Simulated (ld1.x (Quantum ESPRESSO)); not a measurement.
# PBEsol TM semilocal dataset for americium, scalar-relativistic all-electron reference.

- Element: americium
- Generator: ld1.x (Quantum ESPRESSO) 7.5
- Type: norm-conserving Troullier–Martins (semilocal form)
- Functional: PBEsol
- Relativity: scalar-relativistic
- Frozen core: [Xe] 4f14 5d10 5f6
- Valence charge: 11
- Reference configuration: 6s2 6p6 6d1 7s1.5 7p0 (charge +0.5)
- Partial waves: 6s (bound): rc 2.10 bohr; 6d (bound): rc 3.90 bohr; 6p (bound): rc 1.50 bohr
- Local potential: the p channel
- Core correction: a·sin(br)/r model core, default radius (core density twice the valence density)

Occupied shells without a wave of their own: 7s. They enter only through the test configuration that unscreens the potential, and ld1.x also counts them in the model core charge.

All-electron outer shells of the reference configuration (PBEsol, scalar-relativistic, ld1.x):

| shell | level (eV) | outermost node (bohr) | outermost maximum (bohr) |
| --- | --- | --- | --- |
| 6s | -57.13 | 0.73 | 1.26 |
| 6p | -28.40 | 0.83 | 1.50 |
| 5f | -9.04 | 0.41 | 0.95 |
| 7s | -7.05 | 1.63 | 3.23 |
| 6d | -4.90 | 1.00 | 2.24 |
| 7p | -3.16 | 2.08 | 4.46 |

What the tests gave:

* Cutoffs needed: 55 Ry and 100 Ry (the cutoffs (Ry, on a coarse ladder) from which the occupation-weighted sum of valence levels, in a spherical-Bessel basis at the reference potential, stays within 10 and 1 mRy of its value at 400 Ry)
* Ghost test: no extra level below or beside the all-electron valence levels (s, d, p tested); the semilocal form is local in each channel, so this says nothing of the separable form that plane-wave codes build from it (spherical-Bessel basis up to 400 Ry, 20 bohr box)
* Configuration tests: 1 of 7 tests not solved or not reliable; not counted: 6s2 6p6 6d1 7s0 7p1 (solver errors, printed error -5.4 eV)

The potential misses its own reference levels by up to 1.4 eV, so it is not fit for use. ld1.x takes every shell without a wave as core, so the model core holds the 7s electrons as well and exchange and correlation see them twice. This cancels in the reference configuration, but the file is broken for other ones, and its errors say nothing about a proper core correction.

Generation and tests took about 2.7 s on one core of a shared server CPU.
